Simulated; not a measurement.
`O[Si]1(F)CS1` + `[CH3][Ge]([NH2])([F])[Cl]` → `N[Si]1(F)CS1` + `[CH3][Ge]([OH])([F])[Cl]`  (redistribution)

Calculated with an electronic-structure code (gas phase, PBE0-D4/def2-TZVP geometries, no zero-point term in ΔE). CBS: MP2 limit from def2 TZ/QZ plus the TZ coupled-cluster correction, frozen cores. Functionals use def2-TZVPP. B3LYP here is the variant with VWN-RPA as its local correlation; programs differ in this. For Ge outer-core shells are correlated without core-valence functions, which leaves a few kJ/mol of doubt a bond. Scalar relativity is left out up to krypton. One conformer a species, not always the lowest.

| level | ΔE (kJ/mol) | difference from CCSD(T)/CBS |
| --- | --- | --- |
| PBE-D4 | 8.1 | -2.3 |
| PBE0-D4 | 8.5 | -1.9 |
| B3LYP-D4 | 8.3 | -2.1 |
| ωB97M-V | 8.4 | -2.0 |
| B2PLYP | 8.7 | -1.7 |
| PBE | 7.9 | -2.5 |
| r2SCAN | 8.8 | -1.6 |
| PBE0 | 8.4 | -2.0 |
| B3LYP | 8.1 | -2.3 |
| MP2/def2-TZVPP | 10.1 | -0.3 |
| SCS-MP2/def2-TZVPP | 9.8 | -0.6 |
| CCSD/def2-TZVPP | 10.8 | 0.4 |
| CCSD(T)/def2-TZVPP | 10.9 | 0.5 |
| SCS-MP2/def2-QZVPP | 9.3 | -1.1 |
| MP2/CBS(def2) | 9.6 | -0.8 |
| CCSD/CBS(def2) | 10.2 | -0.2 |
| CCSD(T)/CBS | 10.4 | 0 |

Largest T1 diagnostic among the species: 0.012.

CCSD(T)/CBS has its own doubt, a few kJ/mol and more with outer-core shells, so smaller differences from it don't rank the levels.

Wall-clock times of runs on species here (8 to 10 atoms): PBE-D4/def2-TZVPP single point (4 runs), 2.5 to 6.5 s each on 2 to 4 threads; PBE0-D4/def2-TZVP vibrational analysis (3 runs), 75 s to 5 min each on 2 to 4 threads, plus one NVIDIA H100 GPU for one of the runs. They ran on various AMD EPYC, Arm Neoverse and Intel Xeon processors (where recorded). Some hosts and some GPUs were shared with other jobs. The program was a development build.
